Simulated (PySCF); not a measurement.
Ligand series L-Ag-X. Isolated molecules, 0 K electronic values unless said otherwise. One relaxed conformer stands for each flexible species; it need not be the lowest. Multiplicities are imposed; where one is given, others were not computed.

The numbers are results of B3LYP-D3(BJ)/def2-TZVP // r2SCAN-D4/def2-SVP run with PySCF, not measurements. All candidates: neutral, multiplicity 1. B3LYP has the VWN-RPA correlation part, as in Gaussian. 

```yaml
HOMO–LUMO gap: 4.93 eV
LUMO: -3.35 eV
dipole_moment: 7.83 D
```

### Question
Name which member has these values.
(A) [Ag(C2H4)(CN)]
(B) [Ag(CO)(CN)]
(C) [Ag(CNH)(H)]
(D) [Ag(C2H4)(CH3)]

### Answer
B, [Ag(CO)(CN)]. The others give [Ag(C2H4)(CH3)]: 4.05 eV, -1.68 eV, 4.23 D; [Ag(CNH)(H)]: 4.45 eV, -1.60 eV, 7.50 D; [Ag(C2H4)(CN)]: 5.20 eV, -2.61 eV, 9.29 D
